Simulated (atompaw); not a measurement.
# Au (Z = 79): PAW (atompaw) pseudisation with PBE, scalar-relativistic reference atom.

```json
{
  "Element": "gold",
  "Generator": "atompaw 4.2.0.5",
  "Type": "PAW",
  "Functional": "PBE",
  "Relativity": "scalar-relativistic",
  "Frozen core": "[Xe] 4f14",
  "Valence charge": "11",
  "Reference configuration": "5d10 6s1 6p0",
  "Partial waves": "6s (bound): rc 0.95 bohr; 6s channel at 1.45 Ry: rc 0.95 bohr; 6p (bound, empty): rc 2.95 bohr; 6p channel at 3.1 Ry: rc 2.95 bohr; 5d (bound): rc 2.95 bohr; 5d channel at -0.15 Ry: rc 2.95 bohr",
  "Local potential": "bessel scheme, radius 2.45 bohr",
  "Core correction": "smooth core density matched at 1.50 bohr",
  "Augmentation charge": "besselshape compensation charge, radius 2.90 bohr; PAW radius 2.95 bohr; waves and projectors: custom rrkj vanderbiltortho"
}
```

All-electron outer shells of the reference configuration (PBE, scalar-relativistic, ld1.x):

```
shell  level (eV)  outermost node (bohr)  outermost maximum (bohr)
   4f      -81.12                      –                      0.37
   5p      -59.78                   0.52                      0.96
   5d       -6.88                   0.56                      1.21
   6s       -5.76                   1.11                      2.32
   6p       -0.77                   1.32                      3.64
```

Question: Estimate the cutoffs (Ry, on a coarse ladder) from which the occupation-weighted sum of valence levels, in a spherical-Bessel basis at the reference potential, stays within 10 and 1 mRy of its value at 400 Ry.

Answer: 40 Ry and 55 Ry.

Question: What does a ghost test show?

Answer: Ghost state, extra bound levels that the all-electron valence spectrum of the same l lacks: s at -80.6 eV. A true bound ghost makes a file unfit for plane-wave use.

Question: Is the overlap operator S = 1 + Σ q|β⟩⟨β| positive definite (Bessel basis up to 400 Ry)?

Answer: Yes: its lowest eigenvalue is 0.17 (d channel).

Question: Which valence shell sets the plane-wave cutoff?

Answer: 6s: its level needs 55 Ry to come within 1 mRy, against 12 Ry for 5d.

Time and hardware: the atompaw run behind this took 7.3 s of wall time on one thread (processor not recorded).
